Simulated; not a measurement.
Steps of a relaxation of C2H5BOSe, SMILES `CBOC=[Se]` with RKS PBE-D4/def2-SVP.

```sh
$ dft run in.yaml --threads 4 --pin off --events-out ev --progress --plain --max-ram 10444MiB
```

```yaml
crystal:
  periodic: [false, false, false]
  atoms:
    - {symbol: C, position_ang: [-1.127200, -0.327900, 0.250000]}
    - {symbol: B, position_ang: [0.155300, -0.209500, 1.101300]}
    - {symbol: O, position_ang: [1.430400, 0.175000, 0.481500]}
    - {symbol: C, position_ang: [1.652000, 0.490600, -0.859400]}
    - {symbol: Se, position_ang: [-0.286200, 0.376200, -2.130400]}
    - {symbol: H, position_ang: [-1.389700, 0.727200, -0.206400]}
    - {symbol: H, position_ang: [-1.025600, -1.029000, -0.567900]}
    - {symbol: H, position_ang: [-1.984500, -0.566700, 0.881600]}
    - {symbol: H, position_ang: [0.117200, -0.441200, 2.297600]}
    - {symbol: H, position_ang: [2.541500, 0.754100, -1.245000]}
basis:
  gaussian: {orbitals: def2-SVP}
hamiltonian: {xc: pbe, dispersion: d4}
relax: {f_tol: 0.03, max_steps: 200}
```

Positions (Å) and forces (eV/Å) along the path, 14 of 23 steps:

```xyz
10
step=1 energy=-70197.6388 eV
C    -1.127   -0.328    0.250   -0.877    1.445    1.969
B     0.155   -0.209    1.101    0.515    0.304   -0.877
O     1.430    0.175    0.481    0.572    0.383   -2.363
C     1.652    0.491   -0.859  -10.028   -2.469    2.792
Se   -0.286    0.376   -2.130    5.273    1.312   -1.247
H    -1.390    0.727   -0.206    0.412   -1.572    0.619
H    -1.026   -1.029   -0.568   -0.294   -0.413   -0.284
H    -1.984   -0.567    0.882   -0.439   -0.427    0.692
H     0.117   -0.441    2.298    0.714    0.251   -0.081
H     2.542    0.754   -1.245    4.151    1.185   -1.222
10
step=4 energy=-70201.2413 eV
C    -1.216   -0.330    0.351   -0.146    0.128   -0.127
B     0.143   -0.199    1.067    0.389    0.083   -0.091
O     1.343    0.176    0.380   -0.783   -0.121   -0.087
C     1.441    0.470   -0.937    0.411    0.078   -0.050
Se    0.241    0.508   -2.264    0.371    0.106   -0.136
H    -1.446    0.641   -0.150   -0.120   -0.135    0.071
H    -1.121   -1.025   -0.513   -0.170   -0.030    0.076
H    -2.050   -0.621    1.005   -0.123   -0.113    0.201
H     0.254   -0.405    2.266    0.413    0.115   -0.168
H     2.495    0.734   -1.203   -0.242   -0.112    0.310
10
step=8 energy=-70201.4029 eV
C    -1.294   -0.345    0.379   -0.006    0.017   -0.018
B     0.121   -0.187    1.007    0.014   -0.025    0.080
O     1.286    0.182    0.317    0.050    0.009   -0.030
C     1.521    0.488   -0.968   -0.029    0.039   -0.036
Se    0.419    0.565   -2.363    0.025    0.003   -0.032
H    -1.604    0.607   -0.106   -0.035   -0.010    0.009
H    -1.270   -1.067   -0.466   -0.028   -0.014    0.007
H    -2.057   -0.654    1.119    0.015    0.001    0.000
H     0.366   -0.370    2.188   -0.004    0.008   -0.030
H     2.595    0.730   -1.105   -0.002   -0.029    0.051
10
step=11 energy=-70201.4191 eV
C    -1.286   -0.405    0.370    0.049   -0.015   -0.053
B     0.109   -0.114    1.006   -0.103   -0.051    0.055
O     1.283    0.203    0.313    0.062    0.014   -0.017
C     1.541    0.462   -0.976   -0.099    0.046   -0.290
Se    0.422    0.848   -2.317    0.184   -0.029    0.221
H    -1.690    0.544   -0.052   -0.012   -0.008    0.053
H    -1.242   -1.083   -0.509    0.033    0.015    0.033
H    -2.002   -0.800    1.117   -0.006    0.006   -0.026
H     0.311   -0.147    2.207    0.010    0.047   -0.023
H     2.638    0.441   -1.156   -0.118   -0.025    0.048
10
step=13 energy=-70201.4227 eV rejected
C    -1.278   -0.437    0.365   -0.003   -0.217   -0.099
B     0.091   -0.054    1.014    0.133    0.057   -0.057
O     1.274    0.205    0.301   -0.163   -0.013   -0.038
C     1.540    0.433   -0.993   -0.028    0.149   -0.389
Se    0.445    1.099   -2.269    0.591   -0.316    0.607
H    -1.766    0.489   -0.025    0.081   -0.090    0.022
H    -1.165   -1.113   -0.520   -0.053    0.233    0.191
H    -1.970   -0.900    1.102    0.093    0.042   -0.079
H     0.287    0.028    2.218   -0.062    0.031   -0.103
H     2.625    0.198   -1.191   -0.588    0.124   -0.056
10
step=14 energy=-70201.4376 eV
C    -1.278   -0.428    0.367    0.075   -0.082    0.021
B     0.098   -0.080    1.012    0.028    0.075   -0.037
O     1.275    0.203    0.305   -0.040    0.009    0.046
C     1.539    0.447   -0.985   -0.287   -0.005   -0.152
Se    0.443    0.997   -2.285    0.174   -0.033    0.210
H    -1.730    0.510   -0.024   -0.006    0.038    0.008
H    -1.192   -1.088   -0.521   -0.002    0.006   -0.035
H    -1.979   -0.871    1.100   -0.015   -0.017    0.012
H     0.294   -0.028    2.214   -0.025    0.020   -0.018
H     2.615    0.286   -1.180    0.098   -0.010   -0.055
10
step=15 energy=-70201.4415 eV
C    -1.272   -0.446    0.367   -0.004   -0.042   -0.007
B     0.091   -0.053    1.017    0.024   -0.012   -0.061
O     1.265    0.197    0.298   -0.001   -0.121    0.056
C     1.528    0.398   -0.999    0.036    0.453   -0.072
Se    0.466    1.091   -2.257    0.139   -0.174    0.148
H    -1.752    0.493    0.004    0.009   -0.045    0.041
H    -1.166   -1.081   -0.539   -0.013    0.039    0.030
H    -1.962   -0.924    1.092    0.034    0.017   -0.035
H     0.276    0.056    2.217   -0.035    0.043   -0.056
H     2.609    0.217   -1.198   -0.189   -0.158   -0.044
10
step=16 energy=-70201.4657 eV
C    -1.263   -0.473    0.363   -0.018   -0.015   -0.062
B     0.085   -0.022    1.002   -0.006    0.074    0.312
O     1.266    0.200    0.299    0.013   -0.048    0.008
C     1.533    0.402   -0.994    0.066    0.155   -0.180
Se    0.516    1.206   -2.217    0.072   -0.084    0.109
H    -1.796    0.458    0.054    0.014   -0.043    0.024
H    -1.153   -1.073   -0.565   -0.015    0.032    0.027
H    -1.918   -0.998    1.087    0.051    0.004   -0.025
H     0.244    0.173    2.204   -0.077   -0.032   -0.199
H     2.569    0.076   -1.230   -0.101   -0.043   -0.014
10
step=17 energy=-70201.4549 eV rejected
C    -1.235   -0.479    0.331   -0.227   -0.018    0.319
B     0.073    0.030    1.012    0.127    0.050   -0.600
O     1.264    0.202    0.312    0.261    0.121   -0.314
C     1.538    0.377   -0.997   -0.123   -0.081    0.518
Se    0.578    1.278   -2.185   -0.025    0.031   -0.033
H    -1.879    0.416    0.165   -0.045   -0.017    0.113
H    -1.186   -0.993   -0.648    0.256    0.009    0.050
H    -1.758   -1.117    1.072   -0.222   -0.029   -0.087
H     0.170    0.304    2.191   -0.027   -0.033    0.041
H     2.519   -0.070   -1.250    0.025   -0.035   -0.008
10
step=19 energy=-70201.4810 eV
C    -1.247   -0.485    0.348   -0.040    0.058    0.062
B     0.074    0.040    0.998   -0.001    0.046   -0.106
O     1.271    0.212    0.305   -0.033    0.010   -0.024
C     1.541    0.376   -0.995    0.079   -0.063    0.050
Se    0.597    1.295   -2.186   -0.017    0.005    0.006
H    -1.903    0.405    0.190    0.025   -0.058    0.057
H    -1.152   -0.975   -0.641    0.072    0.001    0.044
H    -1.787   -1.146    1.058   -0.018    0.018   -0.052
H     0.177    0.322    2.180   -0.017   -0.040   -0.041
H     2.512   -0.097   -1.255   -0.051    0.023    0.004
10
step=20 energy=-70201.4831 eV
C    -1.249   -0.474    0.346    0.037    0.030    0.019
B     0.070    0.055    0.993   -0.028   -0.006   -0.017
O     1.269    0.220    0.308    0.037    0.009   -0.044
C     1.546    0.365   -0.992   -0.001    0.009   -0.010
Se    0.601    1.258   -2.203    0.005   -0.002    0.022
H    -1.935    0.398    0.248   -0.034    0.024    0.025
H    -1.156   -0.916   -0.664    0.044   -0.019    0.013
H    -1.754   -1.181    1.034   -0.037   -0.027    0.003
H     0.171    0.326    2.177   -0.016   -0.009   -0.027
H     2.520   -0.102   -1.244   -0.007   -0.011    0.016
10
step=21 energy=-70201.4839 eV
C    -1.250   -0.474    0.348   -0.033    0.042   -0.006
B     0.066    0.067    0.988   -0.011   -0.016    0.039
O     1.268    0.222    0.305   -0.007   -0.017   -0.014
C     1.547    0.357   -0.995    0.065    0.023    0.000
Se    0.623    1.277   -2.200   -0.026    0.007   -0.018
H    -1.959    0.385    0.276    0.029   -0.050    0.003
H    -1.149   -0.900   -0.669   -0.004   -0.002    0.023
H    -1.737   -1.206    1.028    0.018    0.020   -0.030
H     0.162    0.349    2.169    0.000    0.005   -0.013
H     2.513   -0.128   -1.247   -0.031   -0.012    0.015
10
step=22 energy=-70201.4802 eV rejected
C    -1.247   -0.473    0.347    0.000    0.002   -0.038
B     0.066    0.072    0.987   -0.001    0.031    0.099
O     1.272    0.226    0.308   -0.002    0.055    0.006
C     1.555    0.373   -0.989   -0.070   -0.256   -0.076
Se    0.622    1.285   -2.193    0.025    0.072    0.002
H    -1.966    0.377    0.283    0.024   -0.023   -0.022
H    -1.134   -0.894   -0.670   -0.042    0.003   -0.010
H    -1.730   -1.216    1.018    0.036    0.013    0.000
H     0.156    0.362    2.166    0.011   -0.006    0.004
H     2.491   -0.162   -1.254    0.019    0.110    0.034
10
step=23 energy=-70201.4843 eV
C    -1.249   -0.473    0.348   -0.002   -0.012   -0.010
B     0.065    0.070    0.989    0.016    0.012    0.002
O     1.267    0.222    0.304    0.000   -0.012   -0.009
C     1.549    0.358   -0.996   -0.027    0.024   -0.016
Se    0.626    1.288   -2.197    0.028   -0.027    0.027
H    -1.964    0.379    0.277   -0.005    0.005    0.002
H    -1.147   -0.900   -0.667    0.006    0.001   -0.007
H    -1.731   -1.210    1.025   -0.001    0.001    0.006
H     0.160    0.357    2.168    0.002    0.000    0.000
H     2.506   -0.142   -1.249   -0.017    0.008    0.005
```

It took 33 s on 4 threads of an Intel Xeon Platinum 8175M on a shared host, with 0.18 GiB of host memory at the peak.
